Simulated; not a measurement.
`C=CS[SiH2]C` + `N[SiH2]F` → `C[SiH2]N[SiH2]F` + `C=CS`  (ligand exchange at the Si–S bond)

Computed with an electronic-structure code on PBE0-D4/def2-TZVP structures; ΔE is electronic, products minus reactants. CBS: MP2 limit from def2 TZ/QZ plus the TZ coupled-cluster correction, frozen cores. This one scheme is used for every species. DFT in def2-TZVPP. B3LYP here is the variant with VWN-RPA as its local correlation; programs differ in this. One conformer a species, not always the lowest.

(1) Is it downhill or uphill in electronic energy at CCSD(T)/CBS, and by how much? (Best estimate.)

(2) What do these levels give: PBE-D4, B3LYP-D4, r2SCAN, PBE0, MP2/def2-TZVPP, CCSD/def2-TZVPP? (Best estimate.)

Largest T1 diagnostic among the species: 0.012.

Answers

(1) The program gave: Nearly level: ΔE = +1.7 kJ/mol.

(2) Computed: PBE-D4 9.3, B3LYP-D4 0.5, r2SCAN 4.1, PBE0 7.1, MP2/def2-TZVPP 3.3, CCSD/def2-TZVPP -2.9 kJ/mol.

In def2-TZVPP, CCSD(T) changes the Hartree–Fock value by +5.9 kJ/mol (the triples alone add +2.0 kJ/mol) and MP2 changes it by +10.0 kJ/mol.

Wall times of runs on species here (7 to 13 atoms): PBE-D4/def2-TZVPP single point (4 runs), 0.7 to 3.3 s each; CCSD(T)/def2-TZVPP single point (4 runs), 6 s to 4.8 min each. They ran on 2 to 4 threads of various Arm Neoverse and Intel Xeon processors (where recorded). Some hosts were shared, and the program was a development build.
